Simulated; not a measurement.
`CCCBN` + `COC(=O)O` → `CCCOC(=O)OC` + `BN`  (substitution at a C–B bond)

Isolated molecules relaxed with PBE0-D4/def2-TZVP; ΔE leaves out vibrations. CCSD(T)/CBS is the MP2 limit (def2-TZVPP, def2-QZVPP) plus CCSD(T) − MP2 in def2-TZVPP, frozen cores. This one scheme is used for every species. DFT in def2-TZVPP. B3LYP here is the variant with VWN-RPA as its local correlation; programs differ in this. Each species was taken in one conformer, which may not be the lowest.

`CCCBN`:

Cartesian coordinates in Å:
```
C -1.114 1.255 1.160
C -1.243 0.372 -0.070
C 0.087 0.138 -0.794
B 1.126 -0.755 -0.020
N 1.882 -1.720 -0.679
H -0.729 2.243 0.891
H -2.080 1.398 1.651
H -0.428 0.824 1.892
H -1.959 0.830 -0.762
H -1.682 -0.591 0.217
H 0.558 1.117 -0.970
H -0.103 -0.278 -1.792
H 1.315 -0.638 1.161
H 1.801 -1.903 -1.666
H 2.568 -2.292 -0.218
```

`COC(=O)O`:

```xyz
9

C    -1.112    0.447   -0.700
O    -0.254   -0.628   -0.329
C     0.744   -0.285    0.471
O     0.973    0.816    0.893
O     1.466   -1.376    0.740
H    -1.865    0.008   -1.350
H    -1.578    0.887    0.182
H    -0.552    1.218   -1.230
H     2.179   -1.088    1.322
```

`CCCOC(=O)OC`:

```xyz
18

C     1.388   -0.448   -2.951
C     0.707   -0.982   -1.702
C     0.379    0.129   -0.738
O    -0.255   -0.454    0.405
C    -0.609    0.407    1.350
O    -0.445    1.597    1.323
O    -1.180   -0.276    2.339
C    -1.615    0.522    3.433
H     1.623   -1.257   -3.645
H     2.324    0.061   -2.707
H     0.750    0.267   -3.478
H     1.351   -1.711   -1.200
H    -0.215   -1.507   -1.967
H     1.278    0.660   -0.415
H    -0.296    0.864   -1.185
H    -2.359    1.251    3.107
H    -2.052   -0.172    4.147
H    -0.774    1.051    3.883
```

`BN`:

Z-matrix (Å, degrees):
```
B
N 1 1.385
H 1 1.197 2 119.0
H 1 1.197 2 119.0 3 -180.0
H 2 1.006 1 123.2 3 -0.0
H 2 1.006 1 123.2 3 180.0
```

| level | ΔE (kJ/mol) | difference from CCSD(T)/CBS |
| --- | --- | --- |
| PBE-D4 | 64.4 | 2.6 |
| r2SCAN-D4 | 61.8 | 0.0 |
| PBE0-D4 | 65.3 | 3.5 |
| B3LYP-D4 | 57.4 | -4.4 |
| ωB97X-V | 56.9 | -4.9 |
| ωB97M-V | 61.4 | -0.4 |
| B2PLYP | 58.3 | -3.5 |
| PBE | 64.1 | 2.3 |
| r2SCAN | 62.1 | 0.3 |
| PBE0 | 65.1 | 3.3 |
| B3LYP | 56.6 | -5.2 |
| HF/def2-TZVPP | 49.2 | -12.6 |
| MP2/def2-TZVPP | 65.0 | 3.2 |
| SCS-MP2/def2-TZVPP | 58.6 | -3.2 |
| CCSD/def2-TZVPP | 59.8 | -2.0 |
| CCSD(T)/def2-TZVPP | 59.6 | -2.2 |
| HF/def2-QZVPP | 48.8 | -13.0 |
| MP2/def2-QZVPP | 66.2 | 4.4 |
| SCS-MP2/def2-QZVPP | 60.0 | -1.8 |
| HF/CBS(def2) | 48.8 | -13.0 |
| MP2/CBS(def2) | 67.3 | 5.5 |
| CCSD/CBS(def2) | 62.1 | 0.3 |
| CCSD(T)/CBS | 61.8 | 0 |

Largest T1 diagnostic among the species: 0.014.

In def2-TZVPP, CCSD(T) changes the Hartree–Fock value by +10.4 kJ/mol (the triples alone add −0.2 kJ/mol) and MP2 changes it by +15.8 kJ/mol.

CCSD(T)/CBS has its own doubt, a few kJ/mol and more with outer-core shells, so smaller differences from it don't rank the levels.

Wall-clock times of runs on species here (6 to 18 atoms): PBE-D4/def2-TZVPP single point (4 runs), 0.7 to 2.7 s each on 2 to 4 threads, plus one NVIDIA H100 GPU for one of the runs; B3LYP-D4/def2-TZVPP single point (4 runs), 0.8 to 4.1 s each on 2 to 4 threads, plus one NVIDIA H100 GPU for one of the runs; B97M-V/def2-TZVPP single point (3 runs), 1.8 to 3.2 s each on 2 to 4 threads, plus one NVIDIA H100 GPU for one of the runs; MP2/def2-QZVPP single point (3 runs), 8 to 25 s each on 3 to 4 threads, plus one NVIDIA H100 GPU for one of the runs; CCSD(T)/def2-QZVPP single point, 18 s on 2 threads; CCSD(T)/def2-TZVPP single point (4 runs), 2.1 s to 10 min each on 2 to 4 threads, plus one NVIDIA H100 GPU for one of the runs. They ran on AMD EPYC 9R14 or Arm Neoverse V2 (where recorded). Some hosts and some GPUs were shared with other jobs. The program was a development build.
